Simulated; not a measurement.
Reactions of `BS`.

Program: an electronic-structure code. Geometries: PBE0-D4/def2-TZVP. ΔE: electronic, gas phase. CCSD(T)/CBS adds triple-zeta CCSD(T) − MP2 to the extrapolated MP2 energy (def2 sets, frozen cores). This one scheme is used for every species. DFT in def2-TZVPP. B3LYP here is the variant with VWN-RPA as its local correlation; programs differ in this. For Ga, Se outer-core shells are correlated without core-valence functions, which leaves a few kJ/mol of doubt a bond. Scalar relativity is left out up to krypton. Each species was taken in one conformer, which may not be the lowest. Close contacts that the SMILES don't draw, and that count in the energies: Cl···B 2.25 Å in `B[SiH2][SiH](C)Cl`; Cl···B 2.09 Å in `BC(C)(C)Cl`.

```json
{"reaction": "`BS` + `NC([SiH3])[SiH2]Cl` → `BC([SiH3])[SiH2]Cl` + `NS`", "MP2/CBS(def2) (kcal/mol)": "16.1", "B2PLYP (kcal/mol)": "17.2", "B3LYP-D4 (kcal/mol)": "17.3"}
{"reaction": "`BS` + `F[SiH](F)S` → `SBS` + `F[SiH2]F`", "MP2/CBS(def2) (kcal/mol)": "-3.3", "B2PLYP (kcal/mol)": "-3.0", "B3LYP-D4 (kcal/mol)": "-2.8"}
{"reaction": "`BS` + `C[SiH2][SiH](C)Cl` → `B[SiH2][SiH](C)Cl` + CH₃SH", "MP2/CBS(def2) (kcal/mol)": "42.4", "B2PLYP (kcal/mol)": "43.4", "B3LYP-D4 (kcal/mol)": "42.3"}
{"reaction": "`BS` + `NC(F)S` → `BNC(F)S` + H₂S", "MP2/CBS(def2) (kcal/mol)": "-9.3", "B2PLYP (kcal/mol)": "-9.0", "B3LYP-D4 (kcal/mol)": "-9.4"}
{"reaction": "`BS` + `[CH3][AlH][SiH2][SeH]` → `[CH3][AlH][BH]S` + `[SiH3][SeH]`", "MP2/CBS(def2) (kcal/mol)": "7.6", "B2PLYP (kcal/mol)": "7.4", "B3LYP-D4 (kcal/mol)": "7.7"}
{"reaction": "`BS` + `CCCCCCCCCl` → `BCCl` + `CCCCCCCS`", "MP2/CBS(def2) (kcal/mol)": "29.0", "B2PLYP (kcal/mol)": "29.2", "B3LYP-D4 (kcal/mol)": "27.9"}
{"reaction": "`BS` + `CSC=N` → `BN=CSC` + H₂S", "MP2/CBS(def2) (kcal/mol)": "-4.3", "B2PLYP (kcal/mol)": "-5.5", "B3LYP-D4 (kcal/mol)": "-7.3"}
{"reaction": "`BS` + `C[CH](C)[GaH][CH](C)C` → `CC(C)BS` + `C[CH](C)[GaH2]`", "MP2/CBS(def2) (kcal/mol)": "-3.7", "B2PLYP (kcal/mol)": "-5.5", "B3LYP-D4 (kcal/mol)": "-5.2"}
{"reaction": "`BS` + `CC(C)Cl` → `BC(C)(C)Cl` + H₂S", "MP2/CBS(def2) (kcal/mol)": "19.5", "B2PLYP (kcal/mol)": "21.1", "B3LYP-D4 (kcal/mol)": "20.1"}
{"reaction": "`BS` + `N[SiH2]CBCl` → `SBBCl` + `C[SiH2]N`", "MP2/CBS(def2) (kcal/mol)": "11.0", "B2PLYP (kcal/mol)": "9.2", "B3LYP-D4 (kcal/mol)": "9.2"}
```

Q: Give the CCSD(T)/CBS values in the same order. (An estimate is asked.)

A: Computed: 16.3, -2.7, 41.8, -9.5, 7.6, 28.9, -4.1, -4.1, 19.8, 9.6 kcal/mol.

Largest T1 diagnostic: 0.015, for `BN=CSC`.

Wall-clock times of runs on species here (3 to 26 atoms): PBE0-D4/def2-TZVPP single point (29 runs), 0.25 to 9.5 s each on 2 to 5 threads, plus one NVIDIA H100 GPU for 4 of the runs; B3LYP-D4/def2-TZVPP single point (29 runs), 0.25 to 13 s each on 2 to 5 threads, plus one NVIDIA H100 GPU for 4 of the runs; PBE0-D4/def2-TZVP relaxation (29 runs), 0.6 s to 3.3 min each on 2 to 5 threads, plus one NVIDIA H100 GPU for 4 of the runs; CCSD(T)/def2-TZVPP single point (29 runs), 0.3 s to 15 min each on 2 to 5 threads, plus one NVIDIA H100 GPU for 4 of the runs; PBE0-D4/def2-TZVP vibrational analysis (18 runs), 2.9 s to 3.7 min each on 2 to 4 threads. They ran on various AMD EPYC, Arm Neoverse and Intel Xeon processors (where recorded). Some hosts and some GPUs were shared with other jobs. The program was a development build.
